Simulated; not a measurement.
Dynamic dipole polarisability and lines of the lawrencium ion Lr+, [Rn] 5f14 7s2. Method: scalar-relativistic Kohn-Sham, exchange-only LDA, spin-unpolarised, spherical densities, finite nucleus; Fermi nuclear charge, rms radius of each element as measured or else 0.836 A^(1/3) + 0.57 fm; computed with a radial shooting solver on a logarithmic mesh with Libxc functionals. Time-dependent linear response with the Hartree and adiabatic exchange-only LDA kernel, continuum included through the Sternheimer equations, no spin-orbit coupling, so fine structure and intercombination lines are absent. Lines are the poles of the dipole polarisability below minus the highest occupied eigenvalue, found on a grid refined at the orbital gaps; the lowest seven at most are given, and weak or close lines can be missed. The first line takes the name of the lowest orbital gap if no other gap lies below it; otherwise a line is named after a gap within 0.6 % of it, if that gap stands alone.

| photon energy (eV) | alpha (bohr^3) |
|---|---|
| 0 | 48.06 |
| 0.176 | 48.09 |
| 1.229 | 49.80 |
| 2.283 | 54.74 |
| 3.337 | 65.56 |
| 4.390 | 92.15 |
| 5.444 | 211.6 |
| 6.498 | -262.8 |
| 7.551 | -60.54 |
| 8.605 | -20.48 |
| 9.659 | -13.98 |

Lines (eV, oscillator strength): 6.072 (204.2 nm, 7s-7p), f = 1.97; 9.015 (137.5 nm, 7s-8p), f = 0.0785; 9.794 (126.6 nm, 7s-9p), f = 0.0160; 10.129 (122.4 nm, unassigned), f = 0.00583; 10.306 (120.3 nm, unassigned), f = 0.00277. Higher lines, where found, are left out when the end of the mesh affects them. Those listed give 84 % of the static polarisability (sum of f/w^2). Orbital energy gaps for comparison: 7s-7p 5.378 eV; 7s-8p 8.978 eV; 7s-9p 9.786 eV. At laser wavelengths: 1550 nm 48.78, 1064 nm 49.61, 780 nm 51.05, 532 nm 55.07, 355 nm 68.05, 266 nm 105.7, 193 nm -321.8 bohr^3.

The calculation behind this took 11 s (wall time) on one thread (processor not recorded).
